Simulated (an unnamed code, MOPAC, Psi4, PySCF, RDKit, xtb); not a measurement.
Noncovalent pair: HF (SMILES F) (first 2 atoms) with H4OSi (SMILES O[SiH3]); geometry from B3LYP-D3(BJ)/def2-TZVP, rigid monomers moved along the line of their centres of mass till H2···O3 is 1.53 Å.
(charge 0, multiplicity 1):
```xyz
8

F      1.01146    -1.02786     0.18954
H      0.84095    -0.83434     1.09638
O      0.57450    -0.53419     2.57156
Si    -0.62866     0.48890     3.11907
H      1.12728    -0.99130     3.21122
H     -1.59955    -0.25920     3.94835
H     -1.26514     1.01310     1.89941
H     -0.04252     1.58109     3.92748
```

| level | interaction energy (kJ/mol) | minus MP2/CBS(aug-cc-pV(D+d)Z, aug-cc-pV(T+d)Z) + ΔCCSD(T)/aug-cc-pV(D+d)Z | cost |
|---|---|---|---|
| UFF | 1381.2 | 1410.6 | - |
| GFN-FF | -21.7 | 7.7 | - |
| AM1 | 26.9 | 56.3 | - |
| PM3 | -1.7 | 27.7 | - |
| PM6 | -1.6 | 27.8 | - |
| PM7 | 2.8 | 32.2 | - |
| GFN1-xTB | -22.2 | 7.2 | - |
| GFN2-xTB | -39.1 | -9.7 | - |
| HF/STO-3G (no counterpoise) | -39.8 | -10.4 | - |
| HF/3-21G (no counterpoise) | -65.1 | -35.7 | - |
| HF/6-31G* | -22.5 | 7.0 | - |
| HF/6-31G* (no counterpoise) | -28.9 | 0.5 | - |
| HF/aug-cc-pV(D+d)Z | -22.5 | 6.9 | - |
| HF/aug-cc-pV(T+d)Z | -24.1 | 5.3 | - |
| PBE/def2-TZVPPD | -30.6 | -1.2 | ×1 |
| PBE-D4/def2-TZVPPD | -33.0 | -3.6 | ×1 |
| r2SCAN/def2-TZVPPD | -33.4 | -4.0 | ×2 |
| r2SCAN-D3(BJ)/def2-TZVPPD | -34.3 | -4.9 | ×2 |
| B3LYP/3-21G (no counterpoise) | -67.4 | -38.0 | - |
| B3LYP/6-31G* | -25.9 | 3.5 | - |
| B3LYP/6-31G* (no counterpoise) | -35.2 | -5.8 | - |
| B3LYP/6-311+G** (no counterpoise) | -38.9 | -9.5 | - |
| B3LYP-D3(BJ)/def2-TZVPPD | -34.3 | -4.8 | ×1 |
| B3LYP-D4/def2-TZVPPD | -33.4 | -3.9 | ×1 |
| PBE0/def2-TZVPPD | -32.8 | -3.4 | ×1 |
| PBE0-D3(BJ)/def2-TZVPPD | -35.3 | -5.9 | ×1 |
| M06-2X/6-31G* (no counterpoise) | -37.5 | -8.1 | - |
| wB97X-V/def2-TZVPPD | -31.9 | -2.5 | ×4 |
| wB97M-V/def2-TZVPPD | -31.0 | -1.6 | ×4 |
| MP2/6-31G* | -21.5 | 7.9 | - |
| MP2/6-31G* (no counterpoise) | -33.9 | -4.5 | - |
| MP2/aug-cc-pV(D+d)Z | -24.5 | 5.0 | - |
| MP2/aug-cc-pV(T+d)Z | -28.8 | 0.6 | ×1 |
| MP2/CBS(aug-cc-pV(D+d)Z, aug-cc-pV(T+d)Z) | -30.0 | -0.6 | - |
| SCS-MP2/aug-cc-pV(D+d)Z | -20.9 | 8.5 | - |
| SCS-MP2/aug-cc-pV(T+d)Z | -25.1 | 4.3 | - |
| CCSD/aug-cc-pV(D+d)Z | -23.1 | 6.4 | - |
| CCSD(T)/aug-cc-pV(D+d)Z | -23.9 | 5.5 | ×8 |
| MP2/CBS(aug-cc-pV(D+d)Z, aug-cc-pV(T+d)Z) + ΔCCSD(T)/aug-cc-pV(D+d)Z | -29.4 | 0.0 | ×10 |
| SAPT0/jun-cc-pV(D+d)Z | -38.5 | -9.1 | - |

 The comparison column counts from a level with limits of its own.

The rows run from -67.4 (B3LYP/3-21G (no counterpoise)) to 1381.2 kJ/mol (UFF). From aug-cc-pV(D+d)Z to aug-cc-pV(T+d)Z MP2 changes by -4.4. The dispersion term adds -2.4 in PBE-D4, -0.9 in r2SCAN-D3(BJ), -2.5 in PBE0-D3(BJ). The 5 functionals in def2-TZVPPD without D3 or D4 span 2.8, from r2SCAN to PBE.

Interaction energies are E(AB) − E(A) − E(B) at the monomers' geometry in the complex; basis-set methods are counterpoise corrected. Rows marked so take none. RDKit's UFF carries no charges.

Correlated levels freeze the cores. CBS: X⁻³ extrapolation of the correlation energy, Hartree–Fock from the larger set. Rows in 3-21G, 6-311+G**, 6-31G*, STO-3G carry no dispersion term and start afresh at each structure (6-31G* with six Cartesian d functions). MP2/6-31G* freezes PySCF's default core. The state reached by AM1, PM3, PM6, PM7 isn't checked; PM7 holds dispersion and hydrogen-bond terms.

Programs: the unnamed code with Gaussian orbitals; MOPAC for AM1, PM3, PM6, PM7 (differences of heats of formation); Psi4 for SAPT; PySCF for 3-21G rows, 6-311+G** rows, 6-31G* rows, STO-3G rows, the dispersion terms; RDKit for the force fields; xtb for the GFN methods. Each number belongs to the level named beside it.

Costs are rough ratios of core time to PBE/def2-TZVPPD (about 5 s over the structures, on one shared machine); a dash marks a level with no comparable run of its own.
